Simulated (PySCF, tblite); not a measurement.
C6H11FOSi.
Atom-mapped SMILES: `[CH3:1][CH2:2]/[C:3]([F:4])=[C:5]1\[CH2:6][O:7][SiH2:8][CH2:9]1` (hydrogens: H10, H11, H12 on C1; H13, H14 on C2; H15, H16 on C6; H17, H18 on Si8; H19, H20 on C9)

Cartesian coordinates in Å at the GFN2-xTB level; atoms count from 1:
```xyz
20
C6H11FOSi angstrom
C      2.795    0.505    0.522
C      2.032   -0.406   -0.443
C      0.723    0.198   -0.839
F      0.837    1.040   -1.908
C     -0.471    0.045   -0.282
C     -0.704   -0.860    0.904
O     -2.074   -1.034    1.137
Si    -3.096   -0.191    0.181
C     -1.720    0.721   -0.769
H      2.967    1.475    0.062
H      2.226    0.651    1.437
H      3.756    0.066    0.776
H      2.628   -0.551   -1.346
H      1.859   -1.378    0.022
H     -0.254   -0.433    1.810
H     -0.257   -1.848    0.737
H     -3.868   -1.115   -0.645
H     -3.912    0.681    1.019
H     -1.785    0.660   -1.854
H     -1.684    1.784   -0.524
```

Method: PBE0/pcSseg-1 in PySCF (dipole) on a GFN2-xTB geometry, gas phase.

Take the most abundant isotopes and a rigid rotor. The values belong to one conformer with, in the numbering `[CH3:1][CH2:2]/[C:3]([F:4])=[C:5]1\[CH2:6][O:7][SiH2:8][CH2:9]1`, C1–C2–C3–F4 86°.

**Question.** What are A, B and C (MHz)?

**Answer.** Ia = 180.18, Ib = 636.44, Ic = 765.94 u·Å²; 505379 MHz·u·Å²/I gives A = 2805, B = 794.1, C = 659.8 MHz.

**Question.** What kind of rotor is it?

**Answer.** An asymmetric top; Ray's κ = -0.875.

**Question.** What does the inertial defect say?

**Answer.** Not planar: Δ = Ic − Ia − Ib = -50.68 u·Å². For a rigid frame Δ = −2 Σ m c², so Σ m c² = 25.34 u·Å² lies off the ab plane: 12.81 from hydrogen and 12.53 from heavier atoms. The atom farthest from that plane is 1.33 Å away.

**Question.** List the rotational levels J(Ka,Kc) to J = 3 (K).

**Answer.** Above 0(0,0), as E/k:
J = 1: 1(0,1) 0.070, 1(1,1) 0.166, 1(1,0) 0.173
J = 2: 2(0,2) 0.209, 2(1,2) 0.299, 2(1,1) 0.319, 2(2,1) 0.608, 2(2,0) 0.609
J = 3: 3(0,3) 0.417, 3(1,3) 0.499, 3(1,2) 0.538, 3(2,2) 0.818, 3(2,1) 0.819, 3(3,1) 1.316, 3(3,0) 1.316
Those of J = 1 are B + C, A + C and A + B.

**Question.** Which types of transition are allowed, and where do some lines up to J = 5 fall?

**Answer.** The dipole components are |μa| = 0.87 D, |μb| = 0.34 D, |μc| = 0.10 D. Intensities carry the squares of the components, which stand as 1.00 : 0.16 : 0.01 (a : b : c). Some lines, for components of 0.1 D or more:

```json
{"type": "a", "branch": "Q", "J(Ka,Kc)": "4(1,3) ← 4(1,4)", "MHz": "1341", "lower level (cm⁻¹)": "0.531"}
{"type": "c", "branch": "Q", "J(Ka,Kc)": "3(1,3) ← 3(0,3)", "MHz": "1704", "lower level (cm⁻¹)": "0.290"}
{"type": "b", "branch": "Q", "J(Ka,Kc)": "3(1,2) ← 3(0,3)", "MHz": "2509", "lower level (cm⁻¹)": "0.290"}
{"type": "b", "branch": "Q", "J(Ka,Kc)": "5(2,3) ← 5(1,4)", "MHz": "5478", "lower level (cm⁻¹)": "0.829"}
{"type": "b", "branch": "Q", "J(Ka,Kc)": "2(2,1) ← 2(1,2)", "MHz": "6435", "lower level (cm⁻¹)": "0.208"}
{"type": "b", "branch": "Q", "J(Ka,Kc)": "3(2,2) ← 3(1,3)", "MHz": "6640", "lower level (cm⁻¹)": "0.347"}
{"type": "a", "branch": "R", "J(Ka,Kc)": "5(1,5) ← 4(1,4)", "MHz": "6907", "lower level (cm⁻¹)": "0.531"}
{"type": "c", "branch": "R", "J(Ka,Kc)": "4(1,3) ← 3(0,3)", "MHz": "8579", "lower level (cm⁻¹)": "0.290"}
{"type": "b", "branch": "Q", "J(Ka,Kc)": "3(3,0) ← 3(2,1)", "MHz": "10361", "lower level (cm⁻¹)": "0.569"}
{"type": "b", "branch": "R", "J(Ka,Kc)": "5(2,4) ← 4(1,3)", "MHz": "12830", "lower level (cm⁻¹)": "0.576"}
{"type": "c", "branch": "R", "J(Ka,Kc)": "5(2,3) ← 4(1,3)", "MHz": "13052", "lower level (cm⁻¹)": "0.576"}
```

**Question.** Estimate the classical rotational partition function at 10 K, 298.15 K and 500 K.

**Answer.** Point group C1, symmetry number σ = 1; q = (√π/σ)·√((kT/h)³/(ABC)), k/h = 20836.6 MHz/K: 4400 at 10 K, 716000 at 298.15 K, 1550000 at 500 K.

Its lowest GFN2-xTB frequency is 12 cm⁻¹, too small to tell a flat minimum from a shallow saddle. No vibrational averaging or centrifugal distortion is included, and the geometry carries the error of its method. A rigid rotor knows nothing of internal rotation, which can split or shift real lines.

Hardware: an Arm Neoverse N1 with one thread, shared host with 64 logical CPUs at a one-minute load of 60. Cost: 78 s of wall time, 1.0 GiB resident at most. This is the PBE0/pcSseg-1 job that gave the dipole, with the shieldings it also computed.
